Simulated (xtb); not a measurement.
xtb input:

```bash
xtb mol.xyz --gfn 2 --sp --chrg 0 --uhf 0
```
mol.xyz:
```
4

Sb     0.00020347    -0.00057521     0.05360724
H     -0.91134945    -1.07727245    -0.91954118
H     -0.49094307     1.33948235    -0.89520480
H      1.39191538    -0.23287408    -0.91922302
```

Problem. Predict the final energy.

Solution. -3.70490 Eh (GFN2-xTB).
